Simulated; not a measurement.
No, configuration [Rn] 5f14 7s1.5 6d0.5 (fractional occupations, a model configuration).

All-electron calculation, scalar-relativistic Kohn-Sham, SOGGA, spin-polarised, spherical densities, finite nucleus; open shells are filled with parallel spins first (spin-orbit coupling, left out, can overturn this in heavy ions); Fermi nuclear charge, rms radius 5.9 fm (estimated from 0.836 A^(1/3) + 0.57 fm). Program: a radial shooting solver on a logarithmic mesh with Libxc functionals.

Energy parts (eV):
total: -994097.62
kinetic: 1228302.80
electron-nucleus: -2571959.37
Hartree: 364865.10
exchange-correlation: -15306.14

Orbitals (lengths in bohr, moments of r in powers of bohr; <r^-3> diverges for s and p1/2; r(90%) holds 90 % of the orbital's charge):
| orbital | occ. | eigenvalue (eV) | <r^4> | r(90%) | <r^-3> | <1/r> |
|---|---|---|---|---|---|---|
| 1s up | 1 | -149891.3 | 1.107e-07 | 0.0218 | - | 149.8 |
| 1s down | 1 | -149891.3 | 1.107e-07 | 0.0218 | - | 149.8 |
| 2s up | 1 | -29203.70 | 0.00001433 | 0.0765 | - | 35.38 |
| 2s down | 1 | -29203.70 | 0.00001433 | 0.0765 | - | 35.38 |
| 2p up | 3 | -23253.06 | 0.00001473 | 0.0770 | 74690 | 27.63 |
| 2p down | 3 | -23253.06 | 0.00001473 | 0.0770 | 74690 | 27.63 |
| 3s up | 1 | -7604.654 | 0.0005042 | 0.186 | - | 12.88 |
| 3s down | 1 | -7604.656 | 0.0005042 | 0.186 | - | 12.88 |
| 3p up | 3 | -5990.357 | 0.0006591 | 0.199 | 18880 | 10.75 |
| 3p down | 3 | -5990.359 | 0.0006591 | 0.199 | 18880 | 10.75 |
| 3d up | 5 | -4807.314 | 0.0005179 | 0.188 | 1885 | 9.832 |
| 3d down | 5 | -4807.315 | 0.0005179 | 0.188 | 1885 | 9.832 |
| 4s up | 1 | -2045.143 | 0.009691 | 0.386 | - | 5.650 |
| 4s down | 1 | -2045.141 | 0.009691 | 0.386 | - | 5.650 |
| 4p up | 3 | -1520.183 | 0.01432 | 0.427 | 5239 | 4.813 |
| 4p down | 3 | -1520.181 | 0.01432 | 0.427 | 5239 | 4.813 |
| 4d up | 5 | -1069.384 | 0.01752 | 0.450 | 486.2 | 4.337 |
| 4d down | 5 | -1069.382 | 0.01752 | 0.450 | 486.2 | 4.337 |
| 4f up | 7 | -619.2445 | 0.01738 | 0.451 | 112.7 | 3.996 |
| 4f down | 7 | -619.2438 | 0.01738 | 0.451 | 112.7 | 3.996 |
| 5s up | 1 | -471.9921 | 0.1543 | 0.768 | - | 2.629 |
| 5s down | 1 | -471.9948 | 0.1543 | 0.768 | - | 2.629 |
| 5p up | 3 | -302.4273 | 0.2664 | 0.882 | 1378 | 2.218 |
| 5p down | 3 | -302.4324 | 0.2664 | 0.882 | 1378 | 2.218 |
| 5d up | 5 | -146.6054 | 0.5099 | 1.04 | 107.7 | 1.865 |
| 5d down | 5 | -146.6097 | 0.5098 | 1.04 | 107.7 | 1.865 |
| 5f up | 7 | -5.9511 | 5.217 | 1.72 | 13.10 | 1.277 |
| 5f down | 7 | -5.9098 | 4.919 | 1.71 | 13.15 | 1.281 |
| 6s up | 1 | -63.8295 | 3.865 | 1.72 | - | 1.103 |
| 6s down | 1 | -63.7887 | 3.847 | 1.72 | - | 1.104 |
| 6p up | 3 | -25.8686 | 12.17 | 2.29 | 193.3 | 0.8249 |
| 6p down | 3 | -25.7254 | 11.91 | 2.28 | 194.8 | 0.8277 |
| 6d up | 0.5 | -0.5780 | 2366 | 8.18 | 2.170 | 0.3142 |
| 7s up | 1 | -4.4785 | 415.3 | 5.57 | - | 0.3326 |
| 7s down | 0.5 | -3.8442 | 438.7 | 5.65 | - | 0.3321 |
| 7p up | 0 | -1.0613 | 4057 | 9.85 | 7.369 | 0.1971 |

The highest occupied level is 6d up at -0.578 eV. The configuration is held as typed, so some empty levels lie below it. The density falls to 0.001 e/bohr^3 at r = 4.91 bohr. Spin moment in Bohr magnetons: 1.

The calculation behind this needed 0.48 s of wall time on one thread (processor not recorded).
